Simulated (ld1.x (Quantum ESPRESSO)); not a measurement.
## Scattering properties, TM semilocal potential for beryllium (Be)

| Property | Result |
| --- | --- |
| Element | Be |
| Generator | ld1.x (Quantum ESPRESSO) 7.5 |
| Type | norm-conserving Troullier–Martins (semilocal form) |
| Functional | BP86 |
| Relativity | scalar-relativistic |
| Frozen core | none |
| Valence charge | 4 |
| Reference configuration | 1s2 2s1 2p0 (charge +1) |
| Partial waves | 2p (bound, empty): rc 3.40 bohr; 1s (bound): rc 0.35 bohr |
| Local potential | the s channel |
| Core correction | none |

Occupied shells without a wave of their own: 2s. They enter only through the test configuration that unscreens the potential.

The phase is arctan(r·u′/u) with u = r·R(r), unwrapped; energies in Ry, scanned from -11 to 5 Ry. A pole is an energy at which the radial function vanishes at the test radius. The pseudo phase is shifted by a multiple of π to meet the all-electron one at the reference energy, and phase errors are pseudo minus all-electron; the curves can meet again beyond the range given. Levels narrower than the energy grid can be missing from the lists of poles.

**Question.** For each channel, where are the poles, and over which energies does the pseudopotential scatter like the atom?

**Answer.**

| channel | radius (bohr) | reference energy (Ry) | poles, all-electron | poles, pseudo | unbroken range about the reference energy with phases within 0.05 rad | phase error 1 Ry above the reference energy (rad) |
| --- | --- | --- | --- | --- | --- | --- |
| s | 3.70 | -8.68 | -0.81, 2.03 | -0.81, 2.04 | the whole range | +0.000 |
| p | 3.70 | -0.72 | -0.51, 1.87 | -0.50, 2.27 | below 0.0 | +0.143 |

Phases in the p channel:

| E (Ry) | all-electron | pseudo |
| --- | --- | --- |
| -11.00 | 1.487 | 1.487 |
| -10.76 | 1.486 | 1.486 |
| -10.52 | 1.485 | 1.485 |
| -10.28 | 1.484 | 1.484 |
| -10.04 | 1.483 | 1.483 |
| -9.80 | 1.482 | 1.482 |
| -9.56 | 1.480 | 1.480 |
| -9.32 | 1.479 | 1.479 |
| -9.08 | 1.478 | 1.478 |
| -8.84 | 1.476 | 1.476 |
| -8.60 | 1.475 | 1.475 |
| -8.36 | 1.474 | 1.474 |
| -8.12 | 1.472 | 1.472 |
| -7.88 | 1.470 | 1.470 |
| -7.64 | 1.469 | 1.469 |
| -7.40 | 1.467 | 1.467 |
| -7.16 | 1.465 | 1.465 |
| -6.92 | 1.463 | 1.463 |
| -6.68 | 1.461 | 1.461 |
| -6.44 | 1.458 | 1.459 |
| -6.20 | 1.456 | 1.456 |
| -5.96 | 1.454 | 1.454 |
| -5.72 | 1.451 | 1.451 |
| -5.48 | 1.448 | 1.448 |
| -5.24 | 1.445 | 1.445 |
| -5.00 | 1.441 | 1.441 |
| -4.76 | 1.437 | 1.438 |
| -4.52 | 1.433 | 1.433 |
| -4.28 | 1.429 | 1.429 |
| -4.04 | 1.424 | 1.424 |
| -3.80 | 1.418 | 1.418 |
| -3.56 | 1.412 | 1.412 |
| -3.32 | 1.405 | 1.405 |
| -3.08 | 1.397 | 1.397 |
| -2.84 | 1.387 | 1.387 |
| -2.60 | 1.375 | 1.376 |
| -2.36 | 1.361 | 1.362 |
| -2.12 | 1.343 | 1.345 |
| -1.88 | 1.320 | 1.321 |
| -1.64 | 1.286 | 1.288 |
| -1.40 | 1.230 | 1.233 |
| -1.16 | 1.115 | 1.120 |
| -0.92 | 0.652 | 0.663 |
| -0.68 | -1.239 | -1.238 |
| -0.44 | -1.630 | -1.622 |
| -0.20 | -1.780 | -1.761 |
| 0.04 | -1.930 | -1.884 |
| 0.28 | -2.213 | -2.070 |
| 0.52 | -3.062 | -2.508 |
| 0.76 | -4.081 | -3.538 |
| 1.00 | -4.417 | -4.198 |
| 1.24 | -4.555 | -4.436 |
| 1.48 | -4.633 | -4.549 |
| 1.72 | -4.686 | -4.617 |
| 1.96 | -4.728 | -4.665 |
| 2.20 | -4.767 | -4.702 |
| 2.44 | -4.807 | -4.734 |
| 2.68 | -4.855 | -4.765 |
| 2.92 | -4.923 | -4.798 |
| 3.16 | -5.043 | -4.837 |
| 3.40 | -5.338 | -4.888 |
| 3.64 | -6.373 | -4.969 |
| 3.88 | -7.301 | -5.130 |
| 4.12 | -7.561 | -5.606 |
| 4.36 | -7.669 | -6.854 |
| 4.60 | -7.729 | -7.423 |
| 4.84 | -7.768 | -7.602 |

The run behind this took 1.1 s on one thread (processor not recorded).
